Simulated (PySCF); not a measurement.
A TDDFT job was run through a driver script with this input:

```
{"job": {"kind": "uv", "xc": "wB97X-D", "basis": "def2-SVPD", "nstates": 8, "ntriplets": 3}, "charge": 0, "multiplicity": 1}
Si     2.584677    -0.973162    -0.798653
Se     2.433277     1.152057     0.017899
Si     0.192787     1.589572    -0.227618
C     -0.817425     0.389847     0.809135
C     -1.306712    -0.896022     0.200351
C     -2.275425     0.195595     0.504018
H      1.983012    -0.990319    -2.129359
H      1.867202    -1.875147     0.096815
H      4.012526    -1.246415    -0.835927
H     -0.138468     1.429423    -1.645037
H      0.052239     2.969644     0.223123
H     -0.548983     0.334463     1.858269
H     -1.072267    -1.098817    -0.834662
H     -1.316640    -1.781770     0.818417
H     -2.957256     0.064259     1.330980
H     -2.700144     0.745735    -0.322017
```

Its output, with some lines taken out ([cut]) and without the SCF cycles:

```
converged SCF energy = -3100.3550604923

[cut]

Singlet excitations
state   eV       nm        f      main configurations
  1   5.4941    225.7   0.02325   H->L 0.93
  2   5.7625    215.2   0.00229   H->L+1 0.79
[cut]
  4   6.6547    186.3   0.02581   H->L+6 0.34, H->L+4 0.21, H->L+3 0.16
[cut]
[cut]
  7   7.2648    170.7   0.00411   H->L+4 0.48, H->L+6 0.22, H->L+7 0.11
  8   7.3280    169.2   0.01949   H->L+5 0.68

Triplet excitations (Tamm-Dancoff, eV): 5.1535 5.4878 6.1111
```

Level of theory: PySCF 2.14.0, density-fitted response routines, TDDFT wB97X-D/def2-SVPD, vertical, gas phase, core orbitals frozen in the response. Isolated species at its GFN2-xTB geometry (one conformer only). The wB97X-D/def2-SVPD calculation is non-relativistic and has no spin–orbit coupling, an omission that weighs most on selenium.

Question: What stood in the cut lines?

Answer: 
```
Static polarisability (au): isotropic 115.329, principal 94.419 117.152 134.415
  3   6.2306    199.0   0.00686   H->L+2 0.58, H->L+3 0.26
  5   6.8819    180.2   0.01428   H->L+3 0.47, H->L+2 0.15, H->L+9 0.09
  6   6.9474    178.5   0.12589   H-1->L 0.82
```

Question: What is the total energy of state 6 at this geometry?

Answer: -3100.35506 + 0.25531 = -3100.09975 hartree.

Question: Give the mean polarisability in Å³.

Answer: 115.33 au × 0.148185 = 17.09 Å³.

Question: What transition dipole goes with state 6?

Answer: |μ|² = 3f / (2ΔE) = 3 × 0.1259 / (2 × 0.2553) = 0.740 au, so |μ| = 2.19 D.

Question: Which species is it?

Answer: `[SiH3][Se][SiH2]C1CC1` (C3H10SeSi2), point group C1.

H and L stand for HOMO and LUMO.

The values belong to the conformer `[SiH3:1][Se:2][SiH2:3][CH:4]1[CH2:5][CH2:6]1`: Si1–Se2–Si3–C4 62°, Se2–Si3–C4–C5 -92°.

wB97X-D is run here without its empirical dispersion term; that term would change no orbital, density or response property at a fixed geometry.

Timing: the TDDFT wB97X-D/def2-SVPD run behind this (16 atoms in its input) took 53 s (wall time) on one thread of Arm Neoverse V1, with a peak memory of 0.98 GiB. The host was shared with other jobs, which can slow a run.
